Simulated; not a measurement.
CH8GeOSi can be A, `O[CH2][GeH2][SiH3]`, or B, `CO[SiH2][GeH3]`.

Gas-phase electronic energies from the program, PBE0-D4/def2-TZVP geometries. CCSD(T)/CBS is the MP2 limit (def2-TZVPP, def2-QZVPP) plus CCSD(T) − MP2 in def2-TZVPP, frozen cores. DFT in def2-TZVPP. B3LYP here is the variant with VWN-RPA as its local correlation; programs differ in this. For Ge outer-core shells are correlated without core-valence functions, which leaves a few kJ/mol of doubt a bond. Scalar relativity is left out up to krypton. Each species was taken in one conformer, which may not be the lowest.

Task: Which isomer does CCSD(T)/CBS put lower? Give the gap. (An estimate is asked.)

Result: the program gave: B, by 25.8 kcal/mol.

Task: Give E(B) − E(A) in kcal/mol with B3LYP, r2SCAN-D4, ωB97M-V, CCSD(T)/def2-TZVPP, PBE-D4, B3LYP-D4, B2PLYP. (Estimate.)

Result: The calculation gave: B3LYP -26.8, r2SCAN-D4 -26.6, ωB97M-V -26.3, CCSD(T)/def2-TZVPP -25.6, PBE-D4 -23.9, B3LYP-D4 -27.2, B2PLYP -27.0. None reverses the order clearly.

Largest T1 diagnostic: 0.012.

In def2-TZVPP, CCSD(T) changes the Hartree–Fock value by +4.4 kcal/mol (the triples alone add +0.5 kcal/mol) and MP2 changes it by +3.9 kcal/mol. From PBE to PBE0 (25 % exact exchange), in def2-TZVPP and without D4, E(B) − E(A) moves by −0.9 kcal/mol.

Wall times of runs on species here (12 atoms): PBE-D4/def2-TZVPP single point (2 runs), 2.8 to 2.9 s each; r2SCAN-D4/def2-TZVPP single point (2 runs), 6 s each; MP2/def2-QZVPP single point (2 runs), 29 to 32 s each; CCSD(T)/def2-TZVPP single point (2 runs), 3.8 to 4.4 min each. They ran on 4 threads of Arm Neoverse V1 or Arm Neoverse V2. The hosts were shared, so the times are rough. The program was a development build.
